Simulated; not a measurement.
N+, configuration [He] 2s2 2p2. All-electron calculation, scalar-relativistic Kohn-Sham, PBE, spin-unpolarised, spherical densities, finite nucleus; Fermi nuclear charge, rms radius 2.5582 fm. Program: a radial shooting solver on a logarithmic mesh with Libxc functionals.

Normalised radial functions P(r) = r R(r), r in bohr:

r,1s,2p
0.007978,0.2663,0.0007
0.009822,0.3236,0.0011
0.012,0.3891,0.0016
0.01477,0.4697,0.0024
0.01819,0.5645,0.0036
0.02239,0.6747,0.0053
0.02757,0.8009,0.0080
0.03367,0.9372,0.0116
0.04146,1.0927,0.0171
0.05104,1.2583,0.0251
0.06284,1.4272,0.0366
0.07676,1.5832,0.0521
0.0945,1.7252,0.0745
0.1164,1.8293,0.1053
0.1433,1.8766,0.1466
0.1764,1.8492,0.2006
0.2154,1.7413,0.2662
0.2652,1.5439,0.3492
0.3266,1.2747,0.4457
0.4021,0.9651,0.5510
0.4911,0.6690,0.6530
0.6046,0.4043,0.7493
0.7444,0.2102,0.8201
0.9166,0.0908,0.8474
1.128,0.0313,0.8184
1.378,0.0087,0.7359
1.697,0.0016,0.6041
2.089,0.0002,0.4482
2.572,0.0000,0.2960
3.142,0.0000,0.1741
3.869,0.0000,0.0843
4.763,0.0000,0.0329

1s: eigenvalue -401.68 eV, 0 radial nodes, <r> = 0.230 bohr, 90 % of the charge inside 0.412 bohr. 2p: eigenvalue -20.688 eV, 0 radial nodes, <r> = 1.28 bohr, 90 % of the charge inside 2.15 bohr.

Cost: the calculation behind this took 0.03 s (wall time) on one thread (processor not recorded).
